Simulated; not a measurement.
**Nudged elastic band run: C₂H₈OSi**

Input file:

```yaml
crystal:
  periodic: [false, false, false]
  atoms:
    - { symbol: Si, position_ang: [-0.747225, -0.028858, 0.784755] }
    - { symbol: C, position_ang: [0.868538, -0.876717, 1.254167] }
    - { symbol: O, position_ang: [-1.001566, -0.016583, -0.881619] }
    - { symbol: C, position_ang: [-0.187394, 0.713903, -1.773124] }
    - { symbol: H, position_ang: [0.858183, 0.326323, -1.813937] }
    - { symbol: H, position_ang: [-1.920808, -0.773685, 1.348764] }
    - { symbol: H, position_ang: [-0.738011, 1.390362, 1.308281] }
    - { symbol: H, position_ang: [1.747394, -0.34228, 0.839148] }
    - { symbol: H, position_ang: [0.889732, -1.920888, 0.881589] }
    - { symbol: H, position_ang: [0.981654, -0.902617, 2.358107] }
    - { symbol: H, position_ang: [-0.135868, 1.797776, -1.511516] }
    - { symbol: H, position_ang: [-0.614428, 0.633266, -2.794516] }
basis:
  gaussian: { orbitals: def2-SVP }
hamiltonian:
  xc: pbe
  dispersion: d4
neb:
  order_check: false
  images: 7
  f_tol: 0.05
  max_iterations: 60
  final_atoms:
    - { symbol: Si, position_ang: [-1.2901882, 0.5367775, 0.01791919] }
    - { symbol: C, position_ang: [1.67775871, -1.12204196, 1.15993357] }
    - { symbol: O, position_ang: [-2.29031249, 1.2937815, -1.15254131] }
    - { symbol: C, position_ang: [-0.96096339, 1.02914664, -1.7206917] }
    - { symbol: H, position_ang: [1.44744181, -0.62130583, 0.19927811] }
    - { symbol: H, position_ang: [-1.64960216, -0.86678257, 0.38736142] }
    - { symbol: H, position_ang: [-0.86503481, 1.38722576, 1.17221815] }
    - { symbol: H, position_ang: [2.74857412, -0.97577438, 1.39650831] }
    - { symbol: H, position_ang: [1.45928976, -2.20278279, 1.07269544] }
    - { symbol: H, position_ang: [1.06337272, -0.68496071, 1.97016561] }
    - { symbol: H, position_ang: [-0.38097954, 1.94324118, -1.96146149] }
    - { symbol: H, position_ang: [-0.95915553, 0.28347765, -2.5412863] }
  initial_path:
    images:
      - { positions_ang: [[-0.747225, -0.028858, 0.784755], [0.868538, -0.876717, 1.254167], [-1.001566, -0.016583, -0.881619], [-0.187394, 0.713903, -1.773124], [0.858183, 0.326323, -1.813937], [-1.920808, -0.773685, 1.348764], [-0.738011, 1.390362, 1.308281], [1.747394, -0.34228, 0.839148], [0.889732, -1.920888, 0.881589], [0.981654, -0.902617, 2.358107], [-0.135868, 1.797776, -1.511516], [-0.614428, 0.633266, -2.794516]] }
      - { positions_ang: [[-0.81317512, 0.02676613, 0.74719708], [0.88907071, -0.83829699, 1.12213109], [-1.1031175, -0.00711843, -0.88305927], [-0.18636283, 0.6667551, -1.67133572], [0.8267426, 0.23896275, -1.48085046], [-1.9365131, -0.70157083, 1.37986369], [-0.7386189, 1.43155938, 1.25258526], [1.76583156, -0.27418684, 0.82900155], [0.94964544, -1.83500929, 0.67910929], [0.96506823, -0.97338299, 2.20116912], [-0.14579721, 1.7518627, -1.48317031], [-0.47257286, 0.5136613, -2.69254233]] }
      - { positions_ang: [[-0.87912524, 0.08239026, 0.70963917], [0.90960342, -0.79987698, 0.99009518], [-1.204669, 0.00234615, -0.88449954], [-0.18533166, 0.6196072, -1.56954744], [0.7953022, 0.15160249, -1.14776392], [-1.9522182, -0.62945665, 1.41096338], [-0.73922681, 1.47275675, 1.19688951], [1.78426913, -0.20609368, 0.8188551], [1.00955887, -1.74913058, 0.47662959], [0.94848246, -1.04414897, 2.04423124], [-0.15572643, 1.7059494, -1.45482462], [-0.33071773, 0.3940566, -2.59056866]] }
      - { positions_ang: [[-0.94507537, 0.13801439, 0.67208125], [0.93013613, -0.76145696, 0.85805927], [-1.30622051, 0.01181072, -0.8859398], [-0.18430049, 0.57245929, -1.46775915], [0.7638618, 0.06424224, -0.81467738], [-1.9679233, -0.55734248, 1.44206307], [-0.73983471, 1.51395413, 1.14119377], [1.80270669, -0.13800052, 0.80870865], [1.06947231, -1.66325187, 0.27414988], [0.93189669, -1.11491496, 1.88729337], [-0.16565564, 1.6600361, -1.42647893], [-0.18886259, 0.2744519, -2.48859499]] }
      - { positions_ang: [[-1.01102549, 0.19363853, 0.63452333], [0.95066884, -0.72303695, 0.72602336], [-1.40777201, 0.0212753, -0.88738007], [-0.18326933, 0.52531139, -1.36597087], [0.73242139, -0.02311802, -0.48159085], [-1.9836284, -0.48522831, 1.47316277], [-0.74044262, 1.5551515, 1.08549802], [1.82114425, -0.06990735, 0.7985622], [1.12938574, -1.57737316, 0.07167017], [0.91531093, -1.18568094, 1.73035549], [-0.17558486, 1.61412281, -1.39813324], [-0.04700745, 0.15484721, -2.38662132]] }
      - { positions_ang: [[-1.08081617, 0.27942327, 0.4803723], [1.1324413, -0.8227882, 0.83450092], [-1.62840713, 0.33940185, -0.95367038], [-0.37769284, 0.6512702, -1.45465108], [0.9111765, -0.17266497, -0.31137361], [-1.90012184, -0.58061687, 1.20171243], [-0.77159067, 1.51317007, 1.10717805], [2.05300172, -0.29637411, 0.94804873], [1.21186175, -1.73372557, 0.32192649], [0.95232637, -1.06050088, 1.79030802], [-0.22693353, 1.6964024, -1.5389653], [-0.27504447, 0.18700482, -2.42528756]] }
      - { positions_ang: [[-1.15060685, 0.36520801, 0.32622126], [1.31421377, -0.92253946, 0.94297847], [-1.84904225, 0.6575284, -1.01996069], [-0.57211636, 0.77722902, -1.54333129], [1.0899316, -0.32221192, -0.14115637], [-1.81661528, -0.67600544, 0.9302621], [-0.80273871, 1.47118863, 1.12885808], [2.28485919, -0.52284087, 1.09753525], [1.29433775, -1.89007797, 0.57218281], [0.98934182, -0.93532082, 1.85026055], [-0.2782822, 1.77868199, -1.67979736], [-0.50308149, 0.21916243, -2.46395381]] }
      - { positions_ang: [[-1.22039752, 0.45099276, 0.17207023], [1.49598624, -1.02229071, 1.05145602], [-2.06967737, 0.97565495, -1.086251], [-0.76653988, 0.90318783, -1.6320115], [1.26868671, -0.47175887, 0.02906087], [-1.73310872, -0.771394, 0.65881176], [-0.83388676, 1.4292072, 1.15053811], [2.51671665, -0.74930763, 1.24702178], [1.37681376, -2.04643038, 0.82243913], [1.02635727, -0.81014077, 1.91021308], [-0.32963087, 1.86096158, -1.82062942], [-0.73111851, 0.25132004, -2.50262005]] }
      - { positions_ang: [[-1.2901882, 0.5367775, 0.01791919], [1.67775871, -1.12204196, 1.15993357], [-2.29031249, 1.2937815, -1.15254131], [-0.96096339, 1.02914664, -1.7206917], [1.44744181, -0.62130583, 0.19927811], [-1.64960216, -0.86678257, 0.38736142], [-0.86503481, 1.38722576, 1.17221815], [2.74857412, -0.97577438, 1.39650831], [1.45928976, -2.20278279, 1.07269544], [1.06337272, -0.68496071, 1.97016561], [-0.38097954, 1.94324118, -1.96146149], [-0.95915553, 0.28347765, -2.5412863]] }
```

Command:

```bash
$ dft run input.yaml --threads 2 --pin off --max-ram 3072MiB --backend cpu --events-out ev --progress --plain --runs-dir out
```

Output, in part (warnings, iteration lines, the closing report on the highest movable image, with atoms numbered from 0):

```
NEB end point (image 0): max|allowed force component| = 1.301e-2 eV/Å (the criterion of neb.relax_end_points is 1.000e-2)
NEB end point (image 8): max|allowed force component| = 2.574e-2 eV/Å (the criterion of neb.relax_end_points is 1.000e-2)
NEB iter   1: max|band force component| = 8.626e0 eV/Å  barrier→ = 5.9539 eV  barrier← = 4.1672 eV  Δτ_max = 0.2000 Å  (246 SCF iters)
NEB iter   2: max|band force component| = 3.560e0 eV/Å  barrier→ = 4.5543 eV  barrier← = 2.7675 eV  Δτ_max = 0.1971 Å  (216 SCF iters)
NEB iter   3: max|band force component| = 1.797e0 eV/Å  barrier→ = 3.9371 eV  barrier← = 2.1504 eV  Δτ_max = 0.1919 Å  (201 SCF iters)
NEB iter   4: max|band force component| = 1.967e0 eV/Å  barrier→ = 3.3365 eV  barrier← = 1.5498 eV  Δτ_max = 0.1009 Å  (209 SCF iters)
NEB iter   5: max|band force component| = 1.074e0 eV/Å  barrier→ = 3.3022 eV  barrier← = 1.5155 eV  Δτ_max = 0.1981 Å  (202 SCF iters)
NEB iter   6: max|band force component| = 1.310e0 eV/Å  barrier→ = 3.8573 eV  barrier← = 2.0706 eV  Δτ_max = 0.0992 Å  (201 SCF iters)
NEB iter   7: max|band force component| = 4.146e-1 eV/Å  barrier→ = 3.8450 eV  barrier← = 2.0583 eV  CI = image 4  Δτ_max = 0.1803 Å  (202 SCF iters)
NEB iter   8: max|band force component| = 4.320e-1 eV/Å  barrier→ = 3.8184 eV  barrier← = 2.0317 eV  CI = image 4  Δτ_max = 0.0907 Å  (201 SCF iters)
NEB iter   9: max|band force component| = 2.451e-1 eV/Å  barrier→ = 3.7840 eV  barrier← = 1.9973 eV  CI = image 4  Δτ_max = 0.1651 Å  (200 SCF iters)
NEB iter  10: max|band force component| = 1.313e-1 eV/Å  barrier→ = 3.7576 eV  barrier← = 1.9709 eV  CI = image 4  Δτ_max = 0.1379 Å  (202 SCF iters)
NEB iter  11: max|band force component| = 1.672e-1 eV/Å  barrier→ = 3.7490 eV  barrier← = 1.9623 eV  CI = image 4  Δτ_max = 0.0699 Å  (194 SCF iters)
NEB iter  12: max|band force component| = 1.130e-1 eV/Å  barrier→ = 3.7398 eV  barrier← = 1.9531 eV  CI = image 4  Δτ_max = 0.0695 Å  (202 SCF iters)
NEB iter  13: max|band force component| = 9.572e-2 eV/Å  barrier→ = 3.7358 eV  barrier← = 1.9491 eV  CI = image 4  Δτ_max = 0.0694 Å  (200 SCF iters)
NEB iter  14: max|band force component| = 5.946e-2 eV/Å  barrier→ = 3.7334 eV  barrier← = 1.9467 eV  CI = image 4  Δτ_max = 0.0345 Å  (201 SCF iters)
NEB iter  15: max|band force component| = 5.223e-2 eV/Å  barrier→ = 3.7327 eV  barrier← = 1.9460 eV  CI = image 4  Δτ_max = 0.0176 Å  (203 SCF iters)
NEB iter  16: max|band force component| = 1.908e-2 eV/Å  barrier→ = 3.7325 eV  barrier← = 1.9458 eV  CI = image 4  Δτ_max = 0.0000 Å  (395 SCF iters)
Total energy: -12111.16266571 eV, -445.0770187240 hartree
Atom 0 at    -0.919050     0.195126     0.406275 Å, force     0.010765    -0.004127    -0.016358 eV/Å
Atom 1 at     1.029164    -0.796597     0.786682 Å, force     0.020288     0.003725     0.011565 eV/Å
Atom 2 at    -1.672314     0.198492    -1.089451 Å, force     0.005070     0.004810     0.007862 eV/Å
Atom 3 at    -0.323529     0.777047    -1.406160 Å, force    -0.011476     0.005828     0.009732 eV/Å
Atom 4 at     0.648749     0.058259    -0.173987 Å, force    -0.015290    -0.007313    -0.009733 eV/Å
Atom 5 at    -1.586618    -0.883046     1.239929 Å, force    -0.001031     0.004893    -0.004704 eV/Å
Atom 6 at    -0.775617     1.444983     1.222428 Å, force    -0.002230    -0.000870    -0.004881 eV/Å
Atom 7 at     2.080195    -0.550427     0.519756 Å, force    -0.000531     0.001379     0.002081 eV/Å
Atom 8 at     0.826000    -1.851436     0.524649 Å, force    -0.003574    -0.001245    -0.000244 eV/Å
Atom 9 at     0.922184    -0.632149     1.877007 Å, force    -0.002181    -0.005061     0.001864 eV/Å
Atom 10 at    -0.389191     1.849399    -1.690447 Å, force    -0.000535     0.000822    -0.001417 eV/Å
Atom 11 at     0.160229     0.190351    -2.216583 Å, force     0.000726    -0.002841     0.004235 eV/Å
Dipole moment:     0.523445    -0.082341     0.269300 e Å
```

The forces met the threshold. Neighbouring images differ by up to 2.4 eV, so the band resolves the path poorly. A vibrational analysis at the climbing image gives one clearly imaginary mode, 1213i cm⁻¹: a first-order saddle point. The orbitals stay closed-shell, which can raise the energy where a bond breaks towards radicals; this wasn't checked here.

Final band (atoms are numbered from 1 in the order of the input):

| image | path coordinate (Å) | energy (eV) | Si1–C2 (Å) | C4–H5 (Å) | Si1–C4 (Å) |
| --- | --- | --- | --- | --- | --- |
| 0 | 0.00 | 0.00 | 1.88 | 1.12 | 2.72 |
| 1 | 0.78 | 0.02 | 1.88 | 1.12 | 2.71 |
| 2 | 1.56 | 0.18 | 1.89 | 1.11 | 2.54 |
| 3 | 2.33 | 1.29 | 1.97 | 1.18 | 2.25 |
| 4 | 3.11 | 3.73 | 2.22 | 1.73 | 1.99 |
| 5 | 4.04 | 2.42 | 2.77 | 2.24 | 1.84 |
| 6 | 4.96 | 1.87 | 3.26 | 2.67 | 1.83 |
| 7 | 5.89 | 1.79 | 3.56 | 3.22 | 1.83 |
| 8 | 6.81 | 1.79 | 3.59 | 3.49 | 1.84 |

Time of the run: 2.7 min on 2 threads of Arm Neoverse V2, on a shared host, peak memory 0.13 GiB.
